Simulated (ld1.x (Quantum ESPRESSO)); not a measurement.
Au (Z = 79): excitation energies, all-electron against TM

Au, norm-conserving Troullier–Martins (Kleinman–Bylander form), made with ld1.x (Quantum ESPRESSO) 7.5 (PBE, scalar-relativistic). Core [Xe] 4f14, reference 5d10 6s1 6p0. Waves: 6s (bound): rc 2.45 bohr; 6p (bound, empty): rc 4.10 bohr; 5d (bound): rc 1.50 bohr. Local part: all-electron potential smoothed inside 3.50 bohr (lloc = -1). Core correction: Bessel-smoothed model core inside 1.20 bohr.

Energies are relative to the spin-unpolarised reference configuration 5d10 6s1 6p0; without spin polarisation the order of configurations can differ from experiment. The frozen-core shift is the all-electron ΔE with the core orbitals held at their reference shape minus the fully relaxed ΔE.

```tsv
valence configuration	charge	ΔE all-electron (eV)	error AE − PS (meV)	frozen-core shift (meV)
5d10 6s0 6p0	+1	9.409	-19	+5.5
5d9 6s0 6p0	+2	30.617	-129	+35
5d8 6s0 6p0	+3	64.494	-534	+199
5d9 6s2 6p0	0	1.693	-85	+17
5d10 6s0.5 6p0	+0.5	3.773	-4.9	+2.0
5d9 6s1 6p0	+1	12.124	-87	+19
5d7 6s0 6p0	+4	112.206	-1329	+615
```

Time and hardware: the run behind this took 3.5 s (wall time) on one thread (processor not recorded).
